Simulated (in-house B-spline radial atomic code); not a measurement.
## PBE excitations of the moscovium ion Mc³⁺

Method: PBE. Computed with a B-spline radial code for spherical atoms: linear response of the closed shell [Rn] 5f14 6d10 7s2 with the functional's adiabatic kernel; scalar-relativistic (spin-free one-electron X2C), finite nucleus, no spin-orbit coupling, no double excitations, S, P, D and F terms only; shells from n = 5 respond. Only terms of natural parity with L up to 3 were computed.

The configuration is carried over from the isoelectronic series.

Spin-orbit coupling is strong here, so these LS terms don't match observed levels.

Command:
```bash
python run_td.py task.json out
```
Settings (radii: box in bohr, nucleus in fm):
```
Z                        115
electrons                112
configuration            [Rn] 5f14 6d10 7s2
hamiltonian              x2c
method                   pbe,pbe
box_radius               23.08
rms_radius               6.10357
intervals                71
```

Run time, properties included: 5.8 s on 1 thread of Arm Neoverse N1, with other jobs on the host.

The lowest states, in the order of their Tamm-Dancoff energies; the method's threshold (minus the highest occupied level) is 42.92 eV. Labels give the largest channel, * marks a mixed state, and oscillator strengths are full-response dipole values. Semilocal kernels can invert the small singlet-triplet splittings of Rydberg terms. Energies in eV:

```tsv
state	full response	Tamm-Dancoff	oscillator strength
7s → 7p 3P	15.996	16.051	-
7s → 7p 1P	17.912	18.098	0.986
6d → 7p 3P	20.663	20.693	-
6d → 7p 3F	20.720	20.749	-
6d → 7p 1F	21.270	21.274	-
6d → 7p 1P	22.543	22.790	1.75
7s → 8s 3S	26.593	26.597	-
7s → 8s 1S	27.084	27.107	-
7s → 7d 3D	28.583	28.589	-
7s → 7d 1D	28.818	28.821	-
7s → 6f 3F	31.07	31.09	-
6d → 8s 3D	?	?	-
6d → 8s 1D	31.34	31.34	-
7s → 8p 3P	?	?	-
7s → 6f 1F	31.66	31.67	-
7s → 8p 1P	31.66	31.68	8.98e-05
6d → 7d 3S	32.87	32.88	-
6d → 7d 3D	33.18	33.18	-
6d → 7d 1D	33.40	33.41	-
```

Problem. Where does 7s → 8p 3P lie?

Solution. At 31.41 eV in full response, 31.42 eV in Tamm-Dancoff.

Problem. Where does 6d → 8s 3D lie?

Solution. At 31.16 eV in full response, 31.17 eV in Tamm-Dancoff.

Problem. How large is the singlet-triplet splitting of 7s → 7p (P terms) in Tamm-Dancoff?

Solution. 2.05 eV, from the unrounded values.

Problem. What polarisabilities and dispersion coefficient does the method give?

Solution. Dipole 9.326 bohr³, quadrupole 23.78 bohr⁵, C6 78.34 hartree·bohr⁶ for two such species.
